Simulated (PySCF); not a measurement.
**NMR problem set**

- PBE0/pcSseg-1 with gauge-including orbitals
- geometry from PBE0-D3(BJ)/def2-SVP
- program: PySCF 2.14.0 with density-fitted response routines
- equivalent nuclei averaged, in vacuum, single conformer, relativity neglected

δ = σ(ref) − σ, references computed at the same level: ¹H (σ = 31.27 ppm) and ¹³C (σ = 184.41 ppm) vs TMS. Where no couplings were computed, multiplicities follow the n + 1 count of equivalent neighbours, and m marks all less simple cases (inequivalent or close neighbours, rings, F or P nearby). Shifts are as computed. Against solution values, carbons near 30 ppm lie about +2 ppm off and those near 130 ppm about +5 ppm. Of 1211 compounds with measured shifts, 218 miss one by over three times the rms of a fit or turn the order of signals round; such compounds aren't used in these exercises.

(1) C9H9N. ¹H NMR (400 MHz, computed): δ 7.77 (d, 1H), 7.35 (m, 1H), 7.30 (m, 1H), 7.29 (m, 1H), 6.82 (m, 1H), 6.60 (m, 1H), 3.66 (s, 3H). ¹³C{¹H} NMR (computed): δ 139.5, 133.6, 132.7, 126.7, 126.6, 125.0, 112.4, 106.2, 33.4. What is it?

(2) C9H9N. ¹H NMR (500 MHz, computed): δ 7.53 (m, 2H), 7.47 (m, 2H), 7.47 (m, 1H), 2.60 (t, 2H), 2.20 (t, 2H). ¹³C{¹H} NMR (computed): δ 143.0 (C), 135.1 (CH), 134.6 (CH), 133.4 (CH), 123.7 (C), 34.8 (CH2), 22.5 (CH2). Give a structure.

Answers

(1) 1-methylindole (SMILES Cn1ccc2ccccc21). The formula gives 6 degrees of unsaturation (2 rings in the answer). 9 carbon signals for 9 carbons: no two carbons are equivalent. Carbon types of the structure: 2 × C, 6 × CH, 1 × CH3, which accounts for all hydrogens. δC 139.5, 133.6: ring-fusion aromatic carbon. δC 132.7: aromatic CH next to a ring nitrogen. δC 126.7, 126.6, 125.0, 112.4, 106.2: aromatic CH. δH 7.77, 7.35, 7.30, 7.29, 6.60: hydrogen on an aromatic CH; the ring current deshields protons in the ring plane.

The data come from this structure; uniqueness wasn't tested.

(2) 3-Phenylpropionitrile (N#CCCc1ccccc1). The formula gives 6 degrees of unsaturation (1 ring in the answer). 7 carbon signals for 9 carbons: some carbons are equivalent by symmetry or fast rotation. Carbon types of the structure: 2 × C, 5 × CH, 2 × CH2, which accounts for all hydrogens. δC 143.0: substituted aromatic carbon. δC 135.1, 134.6, 133.4: aromatic CH; the aromatic region. δC 123.7: nitrile carbon; typical of a nitrile. δC 34.8: sp3 CH2 on an aromatic ring; a saturated carbon with 2 carbon neighbours and no heteroatom attached.

The shifts were computed for this structure.

Run times: of two timed runs behind this (PBE0/pcSseg-1 NMR shielding; inputs of 19 atoms), the shorter took 38 s of wall time and the longer 45 s, on one thread (processor not recorded).
